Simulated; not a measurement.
`[GeH3][CH]1C=N1` + H–F → `FC1C=N1` + GeH₄ at 500 K and 1 bar (substitution at a C–Ge bond).

Gas-phase electronic energies from the program, PBE0-D4/def2-TZVP geometries. CBS: MP2 limit from def2 TZ/QZ plus the TZ coupled-cluster correction, frozen cores. This one scheme is used for every species. For Ge outer-core shells are correlated without core-valence functions, which leaves a few kJ/mol of doubt a bond. Scalar relativity is left out up to krypton.

| species | CCSD(T)/CBS energy (Eh) | H − E (kJ/mol) | S (J/(mol·K)) |
| --- | --- | --- | --- |
| `[GeH3][CH]1C=N1` | -2209.82376 | 191.8 | 372.2 |
| H–F | -100.39570 | 39.4 | 188.7 |
| `FC1C=N1` | -231.70883 | 125.1 | 297.9 |
| GeH₄ | -2078.49493 | 99.4 | 244.6 |

H − E and S are ideal-gas, rigid-rotor, harmonic terms from PBE0-D4/def2-TZVP, for one conformer and one mirror image of each species. 1 Eh = 2625.50 kJ/mol, R = 8.31446 J/(mol·K).

By hand: ΔE, ΔH, ΔS and ΔG.

ΔE = (-231.70883) + (-2078.49493) − (-2209.82376) − (-100.39570) = 0.01570 Eh = 41.2 kJ/mol. Δ(H − E) = 125.1 + 99.4 − 191.8 − 39.4 = -6.7, so ΔH = 34.5 kJ/mol. ΔS = 297.9 + 244.6 − 372.2 − 188.7 = -18.4 J/(mol·K). ΔG = 34.5 − 500 × (-18.4)/1000 = 43.7 kJ/mol.

By hand: the equilibrium constant, and the temperature at which ΔG would vanish if ΔH and ΔS stayed fixed.

log₁₀ K = −ΔG/(RT ln 10) = -4.6. ΔH and −TΔS have one sign here, so there is no such temperature.

ΔH outweighs TΔS. A doubt of 5 kJ/mol in ΔE shifts log₁₀ K by 0.5 here. Other conformers and mirror images would add mixing entropy, several J/(mol·K) or more a flexible species. These are equilibria of isolated gas molecules and say nothing of rates. Largest T1 diagnostic: 0.012 (customary marks: 0.02 for closed shells, 0.045 for open ones).

Wall times of runs on species here (2 to 9 atoms): PBE0-D4/def2-TZVP relaxation (4 runs), 0.76 to 54 s each; PBE0-D4/def2-TZVP vibrational analysis (4 runs), 1.2 s to 3 min each. They ran on 2 threads of Arm Neoverse V1 (where recorded). Some hosts were shared with other jobs. The program was a development build.
